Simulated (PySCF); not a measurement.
Compound: C2H4F4PSi (doublet state).
Structure used (GFN2-xTB), in Å, numbered top down from 1:
```
atom  x, y, z in Å
F1     0.434    2.733    1.075
C2    -0.360    1.706    0.755
Si3    0.303    0.314   -0.258
P4     1.677   -1.091    0.841
C5    -1.263   -0.800   -0.573
F6    -0.981   -2.112   -0.422
F7    -1.750   -0.668   -1.820
F8    -2.287   -0.538    0.261
H9    -1.319    1.775    1.249
H10    0.727    0.755   -1.593
H11    2.788   -0.263    0.754
H12    2.033   -1.813   -0.294
```

The hyperfine couplings belong to this conformer and change with its torsions.

The species is `F[CH][Si@@H](P)C(F)(F)F` [radical].

Theory: UKS B3LYP, pcH-1 on C F H P Si, non-relativistic, mean-field spin-orbit, GIAO in PySCF. Geometry: GFN2-xTB, one conformer, isolated molecule. The geometry wasn't refined by DFT: couplings that depend on bond lengths, twists or pyramidal angles can differ widely from those at the functional's own minimum. Stability of the SCF solution: not tested.

Principal values of hyperfine tensors in MHz (contact, dipolar and spin–orbit terms together), for some of the nuclei:

```json
{"atom": "F1", "isotope": "19F", "A1": "-137.57", "A2": "-108.84", "A3": "710.72"}
{"atom": "C2", "isotope": "13C", "A1": "15.14", "A2": "18.59", "A3": "246.69"}
{"atom": "P4", "isotope": "31P", "A1": "50.31", "A2": "51.71", "A3": "106.68"}
{"atom": "H9", "isotope": "1H", "A1": "-94.27", "A2": "-61.06", "A3": "-21.97"}
{"atom": "Si3", "isotope": "29Si", "A1": "44.07", "A2": "45.72", "A3": "49.64"}
{"atom": "H12", "isotope": "1H", "A1": "5.87", "A2": "7.48", "A3": "10.03"}
{"atom": "F7", "isotope": "19F", "A1": "-5.59", "A2": "-3.51", "A3": "-0.83"}
{"atom": "F6", "isotope": "19F", "A1": "-5.45", "A2": "-2.69", "A3": "-1.13"}
```

(1) Split each tensor into its isotropic and traceless parts, and turn a_iso into mT with g = 2.0041.

(2) What spin density at the nucleus of Si3 lies behind its contact coupling (g_N = -1.11058)?

(3) H10 (1H, g_N = 5.58569) isn't in the table. Its spin density at the nucleus is 0.009361 bohr⁻³. What is its contact coupling?

(4) Name the largest traceless tensor T of the table and describe it.

(5) In a single crystal, with the field along each principal axis of the tensor of P4 in turn, what first-order splitting does this nucleus give (isotropic g, quadrupole terms neglected)?

Results:

(1) a_iso is a third of the trace, T = A − a_iso, and a(mT) = a(MHz)/(g × 13.996). The tensors hold a spin–orbit part: the run splits a_iso into a_FC + a_SO, and T includes its anisotropic share.

```csv
atom,a_iso (MHz),a_FC,a_SO,a_iso (mT),T1,T2,T3
F1,154.77,153.76,1.01,5.518,-292.34,-263.61,555.95
C2,93.47,93.38,0.10,3.332,-78.33,-74.88,153.21
P4,69.57,69.75,-0.18,2.480,-19.26,-17.85,37.11
H9,-59.10,-59.15,0.05,-2.107,-35.17,-1.96,37.13
Si3,46.48,46.54,-0.07,1.657,-2.41,-0.76,3.17
H12,7.79,7.78,0.01,0.278,-1.93,-0.31,2.24
F7,-3.31,-3.32,0.01,-0.118,-2.28,-0.20,2.48
F6,-3.09,-3.09,0.00,-0.110,-2.36,0.40,1.96
```

(2) a_FC = (2μ0/3) gₑ μB g_N μN ρ(0)/(2S·h) = 800.24 MHz × g_N × ρ(0)/(2S), with ρ in bohr⁻³. With a_FC = 46.54 MHz and 2S = 1, ρ(0) = -0.05237 bohr⁻³. The nuclear moment is negative, so coupling and spin density have opposite signs.

(3) By the same relation, a_FC = 41.8 MHz. Its full tensor has the principal values 38.38, 39.82, 47.33 MHz.

(4) F1: -292.3, -263.6, 556.0 MHz (the dipolar term alone has -295.1, -262.3, 557.4), nearly axial, close to the ratio −1:−1:+2.

(5) 2 lines (I = 1/2), spaced by |A_i|/(g × 13.996): 1.79, 1.84, 3.80 mT along the axes of A1, A2 and A3.

Time and hardware: the PySCF run behind this (12 atoms in its input) took 82 s (wall time) on one thread of Arm Neoverse V1, with a peak memory of 0.92 GiB. The host was shared, so the time is rough.
